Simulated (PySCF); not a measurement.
**A small calculation by hand: oscillator strength and radiative lifetime**

Al(F)2(Cl)(OH2) (AlClF2H2O), SMILES O.[F][Al]([F])[Cl] (of its parts, which are bonded in the computed structure), neutral, multiplicity 1.

Geometry: PBE0-D3(BJ)/def2-SVP.

PySCF with TDA-CAM-B3LYP/def2-SVPD puts the first singlet state with f over 0.02 at 7.45 eV (vertical), with the transition dipole (0.000, 0.000, 0.425) in atomic units.

Q: Find the oscillator strength, the wavelength and the radiative lifetime that this transition would have in vacuum if emission retraced absorption.

A: 
|μ|² = 0.1806 au, so |μ| = 1.08 D. ΔE = 7.45/27.211 = 0.2738 hartree. f = (2/3) ΔE |μ|² = 0.033 (the program prints 0.033).
λ = 1239.84/7.45 = 166 nm; ν = 60088 cm⁻¹.
Einstein's coefficient A = 0.6670 ν² f s⁻¹ (ν in cm⁻¹) = 7.9e7 s⁻¹, so τ = 1/A = 13 ns. This state is S1. The figure is the radiative limit of this one transition; relaxation, internal conversion, crossing to triplets and a medium change what is measured.
